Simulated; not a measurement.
Task: Charge is removed step by step from the 5p (averaged over the sub-levels emptied) level of neutral samarium, starting from [Xe] 4f6 6s2. Calculated with a radial shooting solver on a logarithmic mesh with Libxc functionals: Dirac Kohn-Sham, PBE, spin-unpolarised, spherical densities, finite nucleus; open shells are shared between the two j in proportion to 2j + 1; Fermi nuclear charge, rms radius 5.0819 fm. At the starting occupation the eigenvalue is -23.353 eV. Estimate the energy to remove one whole electron from this level, the eigenvalue at the end, and how far E(n) bends from a straight line.

Result: Delta-SCF 28.309 eV; final eigenvalue -33.544 eV; the deviation from the straight line is -1.277 eV at 0.5 electron removed, the largest on the grid computed. Slater's transition state (half an electron removed) gives 28.241 eV. Integrating minus the eigenvalue over the occupation (Janak's theorem) gives 28.309 eV. The mean slope of the eigenvalue, de/dn, is 10.2 eV per electron.

Timing: 11 timed runs behind this needed 0.17 to 0.18 s of wall time each (median 0.18 s), on one thread (processor not recorded).
